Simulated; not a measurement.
Results of a calculation; reference values are marked as such.
Species: the dubnium ion Db3+. Configuration: [Xe] 4f14 5d10 5f14 6s1.5 6p6 6d2 7s0.5 (fractional occupations, a model configuration).

Code: a radial shooting solver on a logarithmic mesh with Libxc functionals. Model: scalar-relativistic Kohn-Sham, PBE, spin-unpolarised, spherical densities, finite nucleus; Fermi nuclear charge, rms radius 5.96 fm (estimated from 0.836 A^(1/3) + 0.57 fm).

Energy parts (hartree):
| part | energy |
|---|---|
| total | -39444.9252 |
| kinetic | 49645.5289 |
| electron-nucleus | -102723.0350 |
| Hartree | 14234.9043 |
| exchange-correlation | -602.3234 |

Orbitals (lengths in bohr, moments of r in powers of bohr; r(90%) holds 90 % of the orbital's charge):
| orbital | occ. | eigenvalue (hartree) | r(90%) |
|---|---|---|---|
| 1s | 2 | -5940.895 | 0.0208 |
| 2s | 2 | -1173.413 | 0.0730 |
| 2p | 6 | -919.9769 | 0.0743 |
| 3s | 2 | -309.2547 | 0.177 |
| 3p | 6 | -240.8876 | 0.192 |
| 3d | 10 | -193.4597 | 0.181 |
| 4s | 2 | -85.61729 | 0.368 |
| 4p | 6 | -63.42148 | 0.408 |
| 4d | 10 | -45.34383 | 0.431 |
| 4f | 14 | -27.66669 | 0.428 |
| 5s | 2 | -21.37107 | 0.725 |
| 5p | 6 | -14.14315 | 0.836 |
| 5d | 10 | -7.79202 | 0.976 |
| 6s | 1.5 | -4.18806 | 1.56 |
| 6p | 6 | -2.43371 | 1.99 |
| 5f | 14 | -1.98343 | 1.38 |
| 7s | 0.5 | -1.08071 | 3.69 |
| 6d | 2 | -1.06036 | 2.99 |

The highest occupied level is 6d at -28.854 eV. The electron density at the nucleus is 2.136e+07 e/bohr^3 (large components only).

Timing: the calculation behind this took 0.25 s on one thread of Arm Neoverse N1. The host was shared with other jobs, which can slow a run.
